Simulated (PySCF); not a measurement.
Isomers of C3H5N. Gas-phase values, no solvent. One relaxed conformer stands for each flexible species; it need not be the lowest. Strings in code marks are SMILES.

The vertical ionisation energy (Delta-SCF) from two functionals at the same geometries (PBE0-D4/def2-TZVP), both in PySCF: PBE-D3(BJ)/def2-TZVP and B3LYP-D3(BJ)/def2-TZVP. B3LYP has the VWN-RPA correlation part, as in Gaussian. Delta-SCF ions had no search for a lower state. 

```json
[
 {"species": "`C=C=NC`", "PBE-D3(BJ)/def2-TZVP (eV)": "8.76", "B3LYP-D3(BJ)/def2-TZVP (eV)": "8.86"},
 {"species": "`C1CC=1N`", "PBE-D3(BJ)/def2-TZVP (eV)": "7.98", "B3LYP-D3(BJ)/def2-TZVP (eV)": "8.08"},
 {"species": "`CC#CN`", "PBE-D3(BJ)/def2-TZVP (eV)": "8.20", "B3LYP-D3(BJ)/def2-TZVP (eV)": "8.35"},
 {"species": "`C=C=CN`", "PBE-D3(BJ)/def2-TZVP (eV)": "8.08", "B3LYP-D3(BJ)/def2-TZVP (eV)": "8.20"},
 {"species": "`CC=C=N`", "PBE-D3(BJ)/def2-TZVP (eV)": "8.66", "B3LYP-D3(BJ)/def2-TZVP (eV)": "8.80"},
 {"species": "`C#CCN`", "PBE-D3(BJ)/def2-TZVP (eV)": "9.31", "B3LYP-D3(BJ)/def2-TZVP (eV)": "9.55"},
 {"species": "`N1C=CC1`", "PBE-D3(BJ)/def2-TZVP (eV)": "8.47", "B3LYP-D3(BJ)/def2-TZVP (eV)": "8.52"},
 {"species": "`C#CNC`", "PBE-D3(BJ)/def2-TZVP (eV)": "8.36", "B3LYP-D3(BJ)/def2-TZVP (eV)": "8.49"},
 {"species": "`N=C1CC1`", "PBE-D3(BJ)/def2-TZVP (eV)": "9.23", "B3LYP-D3(BJ)/def2-TZVP (eV)": "9.45"},
 {"species": "`NC1C=C1`", "PBE-D3(BJ)/def2-TZVP (eV)": "8.60", "B3LYP-D3(BJ)/def2-TZVP (eV)": "8.77"}
]
```

Over these rows, drawn at random from the members with no instability flagged (it was tested for open shells, ions and some series alone), PBE minus B3LYP-D3(BJ): mean -0.14 eV, from -0.24 eV to -0.05 eV.
